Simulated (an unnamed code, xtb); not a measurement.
# Two isomers of C4H11In

Structure X: `C[CH2][InH][CH2]C`, a singlet. Structure Y: `CC[CH2][InH][CH3]`, a singlet. Both are isolated molecules in the gas phase, relaxed with PBE0-D4/def2-SVP; the shapes shown needn't be the lowest conformers.

X (Å):

```yaml
atoms:
  - { symbol: C, position_ang: [0.2636, 1.3761, 1.5797] }
  - { symbol: C, position_ang: [0.2381, -0.0890, 1.9965] }
  - { symbol: C, position_ang: [-0.3130, -1.0359, -1.6922] }
  - { symbol: C, position_ang: [-0.1491, 0.4341, -2.0571] }
  - { symbol: In, position_ang: [-0.1035, -1.5617, 0.4185] }
  - { symbol: H, position_ang: [0.4441, 2.0474, 2.4378] }
  - { symbol: H, position_ang: [1.0533, 1.5836, 0.8400] }
  - { symbol: H, position_ang: [-0.6869, 1.6935, 1.1215] }
  - { symbol: H, position_ang: [-0.5390, -0.2707, 2.7596] }
  - { symbol: H, position_ang: [1.1871, -0.3786, 2.4817] }
  - { symbol: H, position_ang: [-0.2143, -3.2485, 0.8681] }
  - { symbol: H, position_ang: [0.4130, -1.6633, -2.2384] }
  - { symbol: H, position_ang: [-1.3043, -1.4119, -2.0019] }
  - { symbol: H, position_ang: [-0.2736, 0.6080, -3.1405] }
  - { symbol: H, position_ang: [-0.8850, 1.0737, -1.5442] }
  - { symbol: H, position_ang: [0.8464, 0.8204, -1.7849] }
```

Y (Å):

```xyz
16

C    -1.2510   -0.1479   -0.0764
C    -0.6588    0.8035   -1.1047
C     0.3116    1.8128   -0.5022
C     3.1587    1.9448    2.0272
In    2.0660    0.9269    0.4520
H    -1.7804    0.4024    0.7188
H    -0.4636   -0.7534    0.4082
H    -1.9673   -0.8518   -0.5274
H    -1.4848    1.3312   -1.6178
H    -0.1515    0.2161   -1.8901
H     0.6955    2.5032   -1.2744
H    -0.1950    2.4496    0.2439
H     2.6273   -0.6359   -0.0957
H     4.2162    2.0584    1.7418
H     3.1291    1.3412    2.9483
H     2.7392    2.9377    2.2430
```

Problem. Estimate E(Y) − E(X) at the level CCSD(T)/def2-SVP + ΔMP2/def2-TZVPP.

Solution. Calculated at CCSD(T)/def2-SVP + ΔMP2/def2-TZVPP: E(Y) − E(X) = −20.3 kJ/mol, so structure Y lies lower.

How the difference moves with the method:

```
                             level          geometry  E(Y) − E(X) (kJ/mol)  departure from the last row (kJ/mol)  job, with rough time for the two
                  PBE0-D4/def2-SVP  PBE0-D4/def2-SVP                   −17.0                                  +3.4             optimisation, 2.5 min
                       HF/def2-SVP  PBE0-D4/def2-SVP                   −18.1                                  +2.3           part of the CCSD(T) run
                      MP2/def2-SVP  PBE0-D4/def2-SVP                   −18.9                                  +1.4           part of the CCSD(T) run
                  CCSD(T)/def2-SVP  PBE0-D4/def2-SVP                   −17.9                                  +2.4                      single point
CCSD(T)/def2-SVP + ΔMP2/def2-TZVPP  PBE0-D4/def2-SVP                   −20.3                                                   single point, 2.1 min
```

As drawn, both hold the same kinds of bond in the same numbers.

The levels shown agree on the order. The largest departure from CCSD(T)/def2-SVP + ΔMP2/def2-TZVPP is that of PBE0-D4/def2-SVP, 3.4 kJ/mol. Levels run at GFN2-xTB geometries aren't shown. The last row adds to CCSD(T) the change of the MP2 difference between the two basis sets, here −2.4 kJ/mol.

With thermal terms from frequencies at re-optimised GFN2-xTB minima (ideal gas, soft modes damped towards free rotors, one conformer each, 298.15 K, 1 atm): the zero-point term adds −1.5 kJ/mol; ΔH is −22.0 and ΔG −22.9 kJ/mol.

The correlated steps freeze 8 core orbitals; the filled d shell of In is correlated, in a basis made for valence electrons. Atoms past krypton carry core potentials in the def2 sets and no spin–orbit term is included. Codes used: unnamed code, xtb 6.7.1; the last row on 2 threads of Arm Neoverse V1 on a shared host.

Wall-clock times with 16 atoms in the input: unnamed code (9 runs), 0.6 s to 3.3 min each. They ran on 2 threads of Arm Neoverse V1. The machines were shared with other jobs. The unnamed code was a development build.
